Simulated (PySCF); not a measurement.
In(F)3(OH2) (F₃H₂InO), SMILES O.[F][In]([F])[F] (of its parts, which are bonded in the computed structure), neutral, multiplicity 1. Atoms are numbered in the order given.

```xyz
7

In     0.2033     0.1110     0.0000
F     -0.5837     0.8002     1.6652
F      1.9280    -0.7947     0.0000
F     -0.5837     0.8002    -1.6652
O     -1.5798    -1.3287     0.0000
H     -2.0845    -1.0307    -0.7778
H     -2.0845    -1.0307     0.7778
```

Geometry: B3LYP-D3(BJ)/def2-SVP. The geometry has at least one imaginary mode, so it is a saddle point at that level. The structure was generated by enumeration; whether it is a known compound was not checked. The def2 effective core potentials stand for the cores of In; spin–orbit coupling is left out.

Method: CAM-B3LYP/def2-TZVP in PySCF.

```json
{
  "total_energy": "-566.26842 hartree",
  "point_group": "Cs",
  "highest_occupied_level": "-12.10 eV",
  "lowest_empty_level": "-1.64 eV",
  "orbital_gap": "10.46 eV",
  "dipole_moment": "3.59 D",
  "quadrupole, principal values (traceless, Buckingham form, about the centre of nuclear charge)": "-8.95, -7.70, 16.65 D·Å",
  "mean_static_polarisability": "34.3 bohr³ (5.09 Å³)",
  "polarisability_principal_values": "30.0, 35.2, 37.8 bohr³"
}
```
